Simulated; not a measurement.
# Counterpoise correction, worked out

The pair of Cu⁺ (SMILES [Cu+], atom 1) and CH3NO (SMILES NC=O, atoms 2–7), both closed shells, in one local arrangement (a lower one may exist), relaxed at PBE0-D4/def2-TZVP:

Cu1  (0.144, 0.075, -2.968)
N2  (0.223, -0.090, 1.116)
C3  (-0.279, 0.066, -0.084)
O4  (0.413, -0.053, -1.112)
H5  (1.201, -0.314, 1.236)
H6  (-0.355, 0.011, 1.935)
H7  (-1.346, 0.307, -0.124)
(Å)

Computed with an electronic-structure code (basis: def2-TZVPPD); correlated methods freeze the cores. The 3s and 3p shells of Cu and Zn are frozen; filled d shells are correlated.

CCSD(T) total energies in eV:

| system | geometry | basis functions | energy |
| --- | --- | --- | --- |
| pair | pair | all | -49220.75253 |
| Cu⁺ | as in the pair | all (partner as ghosts) | -44602.01417 |
| CH3NO | as in the pair | all (partner as ghosts) | -4616.40572 |
| Cu⁺ | as in the pair | its own | -44601.95759 |
| CH3NO | as in the pair | its own | -4616.38768 |
| Cu⁺ | free (PBE0-D4 minimum) | its own | -44601.95759 |
| CH3NO | free (PBE0-D4 minimum) | its own | -4616.47295 |

Work out the interaction energy with and without the counterpoise correction, the superposition error, and the binding energy from the relaxed fragments.

Without correction: -49220.75253 − (-44601.95759) − (-4616.38768) = -2.40726 eV.
With correction (each fragment in the whole basis): -49220.75253 − (-44602.01417) − (-4616.40572) = -2.33264 eV = -53.79 kcal/mol.
The superposition error is the difference, 0.07462 eV, 3 % of the uncorrected value: each fragment borrows its partner's functions.
Deformation from the free shapes: 0.00000 eV for Cu⁺ and 0.08527 eV for CH3NO.
Binding energy from relaxed fragments: -2.33264 + 0.00000 + 0.08527 = -2.24737 eV = -51.83 kcal/mol (electronic, without zero-point energy; negative means bound). For comparison, the corrected interaction energy by CCSD(T) at an estimated basis limit (MP2 extrapolated from triple and quadruple zeta, plus CCSD(T) − MP2 in triple zeta) is -2.486 eV; triple zeta with the correction binds less.

No T1 diagnostic of these runs exceeds 0.023.

For scale, one of the runs: CCSD(T)/def2-TZVPPD, 232 basis functions, launched by `dft run in.yaml --threads 4 --pin off --events-out ev --progress --plain --max-ram 9574MiB`. Hardware: 4 CPU threads of an Arm Neoverse V1, shared host. Wall time 100 s; peak host memory 4.1 GiB.
